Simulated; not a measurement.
Dynamic dipole polarisability and lines of the nobelium ion No22+, [Hg]. All-electron calculation, scalar-relativistic Kohn-Sham, LDA (Slater exchange, Perdew-Wang correlation), spin-unpolarised, spherical densities, finite nucleus; Fermi nuclear charge, rms radius of each element as measured or else 0.836 A^(1/3) + 0.57 fm. Program: a radial shooting solver on a logarithmic mesh with Libxc functionals. Time-dependent linear response with the Hartree and adiabatic LDA kernel, continuum included through the Sternheimer equations, no spin-orbit coupling, so fine structure and intercombination lines are absent. Lines are the poles of the dipole polarisability below minus the highest occupied eigenvalue, found on a grid refined at the orbital gaps; the lowest seven at most are given, and weak or close lines can be missed. The first line takes the name of the lowest orbital gap if no other gap lies below it; otherwise a line is named after a gap within 0.6 % of it, if that gap stands alone.

photon energy (eV)  alpha (bohr^3)
0                           0.5437
24.250                      0.5815
56.584                      0.9694
88.917                     -0.2891
121.25                      0.2400
153.58                      0.5309
185.92                       2.000
218.25                       5.624
250.58                     -0.4685
282.92                     -0.2434

Lines (eV, oscillator strength): 73.628 (16.84 nm, 6s-6p), f = 2.05; 166.78 (7.434 nm, unassigned), f = 0.0295; 196.13 (6.321 nm, unassigned), f = 9.89; 219.02 (5.661 nm, unassigned), f = 2.91; 228.88 (5.417 nm, 6s-7p), f = 0.299. Higher lines, where found, are left out when the end of the mesh affects them. Those listed give 96 % of the static polarisability (sum of f/w^2). Orbital energy gaps for comparison: 6s-6p 68.816 eV; 5d-5f 163.48 eV; 5d-6p 216.17 eV; 6s-7p 227.89 eV; 6s-8p 310.52 eV.

Time and hardware: the calculation behind this needed 10 s (wall time) on one thread (processor not recorded).
